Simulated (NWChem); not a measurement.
# C₂H₆O₂Si; SMILES O[C@H]1CO[SiH2]1

```xyz
11

O      0.2669    -1.9320     0.3317
C      0.0249    -0.8108    -0.4785
C     -1.2844    -0.1019    -0.0625
O     -0.8442     1.2256     0.2627
Si     0.7888     0.8827    -0.0114
H      1.1329    -2.2876     0.1095
H      0.0277    -1.0659    -1.5557
H     -2.0471    -0.0637    -0.8586
H     -1.7135    -0.6103     0.8180
H      1.4068     1.7420    -1.0667
H      1.6567     0.9071     1.2043
```
Atoms are numbered in this order, from 1.

Structure relaxed at the PBE0/def2-SVP level.

 Unshifted, non-relativistic core excitations; the lowest 4 roots alone, so stronger bands may lie above.

Problem. List the first Si K-edge excitations from PBE/6-311G** (spherical d), restricted-window TDA (NWChem).

Solution. 
| state | energy (eV) | dipole oscillator strength | leading excitation (squared amplitude) |
|---|---|---|---|
| S1 | 1778.7 | 0.0019 | 1s of atom 5 or its equivalents → LUMO (1.00) |
| S2 | 1780.1 | 0.0006 | 1s of atom 5 or its equivalents → LUMO+1 (1.00) |
| S3 | 1780.3 | 0.0009 | 1s of atom 5 or its equivalents → LUMO+2 (1.00) |
| S4 | 1781.2 | 0.0003 | 1s of atom 5 or its equivalents → LUMO+3 (0.98) |
